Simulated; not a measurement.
The cluster Si₆C⁻, relaxed as a doublet with UKS PBE-D4/def2-SVPD, starting from the GFN1-xTB geometry. Force threshold 0.02 eV/Å.

Another isomer (doublet) lies 0.02 eV lower at PBE0-D4/def2-TZVPD; other spin states weren't run for this one.

Start:

```xyz
7

C    -0.2280    0.6595   -1.0953
Si   -0.6167   -2.0328    0.5630
Si    1.5655    0.5974   -0.2184
Si   -1.4323   -0.7055   -1.2591
Si    0.0015    2.3417   -0.1906
Si    1.4502   -1.2550    1.1909
Si   -0.7402    0.3945    1.0095
```

```csv
step,energy (eV),largest force component (eV/Å),SCF passes
1,-48261.7505,0.943,27
2,-48261.9566,0.324,32
3,-48262.0249,0.362,31
4,-48262.0484,0.173,26
5,-48262.0555,0.080,26
6 (rejected),-48262.0423,0.367,25
7,-48262.0581,0.023,25
8,-48262.0585,0.016,26
```

Force components are those of the run's own axes.

End:

```xyz
7

C    -0.1976    0.5972   -1.0610
Si   -0.4803   -2.0974    0.3149
Si    1.5332    0.5394   -0.2051
Si   -1.6223   -0.5629   -1.2011
Si   -0.0119    2.3474   -0.3332
Si    1.4205   -1.1856    1.4117
Si   -0.6416    0.3618    1.0738
```

By distances, no bond broke or formed. The bond that changes most is Si6–Si7, from 2.75 to 2.60 Å (atoms count from 1).

No frequencies were taken in this run, so the end may be a saddle point.

Run time 29 s (4 threads of Arm Neoverse V1 on a shared host).
